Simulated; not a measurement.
Consider the hydrogenolysis of the Si–Al bond: `[CH3][AlH][SiH2]Br` + H₂ → `[SiH3]Br` + `[CH3][AlH2]`.

Gas-phase electronic energies from the program, PBE0-D4/def2-TZVP geometries. CCSD(T)/CBS adds triple-zeta CCSD(T) − MP2 to the extrapolated MP2 energy (def2 sets, frozen cores). This one scheme is used for every species. DFT in def2-TZVPP. For Br outer-core shells are correlated without core-valence functions, which leaves a few kJ/mol of doubt a bond. Scalar relativity is left out up to krypton. One conformer a species, not always the lowest. Close contacts that the SMILES don't draw, and that count in the energies: Br···Al 2.67 Å in `[CH3][AlH][SiH2]Br`.

| level | ΔE (kcal/mol) | difference from CCSD(T)/CBS |
| --- | --- | --- |
| PBE-D4 | 4.1 | 5.1 |
| PBE0-D4 | 1.7 | 2.7 |
| ωB97X-V | -2.4 | -1.4 |
| B2PLYP | -3.7 | -2.7 |
| PBE | 2.2 | 3.2 |
| r2SCAN | 0.9 | 1.9 |
| PBE0 | 0.0 | 1.0 |
| HF/def2-TZVPP | -13.1 | -12.1 |
| MP2/def2-TZVPP | -1.3 | -0.3 |
| SCS-MP2/def2-TZVPP | -3.9 | -2.9 |
| CCSD/def2-TZVPP | -3.6 | -2.6 |
| CCSD(T)/def2-TZVPP | -1.4 | -0.4 |
| HF/def2-QZVPP | -13.4 | -12.4 |
| SCS-MP2/def2-QZVPP | -3.8 | -2.8 |
| HF/CBS(def2) | -13.5 | -12.5 |
| MP2/CBS(def2) | -0.9 | 0.1 |
| CCSD(T)/CBS | -1.0 | 0 |

Largest T1 diagnostic among the species: 0.010.

The D4 term adds +3.1 kcal/mol with B3LYP and +1.7 kcal/mol with PBE0; it sums over pairs of atoms, weighted by their polarisabilities, and B3LYP, whose exchange is more repulsive, gets the larger term. From PBE to PBE0 (25 % exact exchange), in def2-TZVPP and without D4, ΔE moves by −2.2 kcal/mol. In def2-TZVPP, CCSD(T) changes the Hartree–Fock value by +11.6 kcal/mol (the triples alone add +2.1 kcal/mol) and MP2 changes it by +11.7 kcal/mol.

B3LYP here is the variant with VWN-RPA as its local correlation; programs differ in this.

CCSD(T)/CBS has its own doubt, a few kJ/mol and more with outer-core shells, so smaller differences from it don't rank the levels.

Wall times of runs on species here (2 to 10 atoms): PBE-D4/def2-TZVPP single point (4 runs), 0.1 to 4.5 s each on 2 to 4 threads; PBE0-D4/def2-TZVPP single point (4 runs), 0.05 to 6 s each on 2 to 4 threads; PBE0-D4/def2-TZVP relaxation (4 runs), 0.15 to 49 s each on 2 to 4 threads; CCSD(T)/def2-TZVPP single point (4 runs), 0.1 s to 4.1 min each on 2 to 4 threads; MP2/def2-QZVPP single point, 38 s on 4 threads; CCSD(T)/def2-QZVPP single point (3 runs), 0.15 s to 6.2 min each on 2 to 4 threads. They ran on Arm Neoverse N1 or Arm Neoverse V1 (where recorded). Some hosts were shared, so the times are rough. The program was a development build.
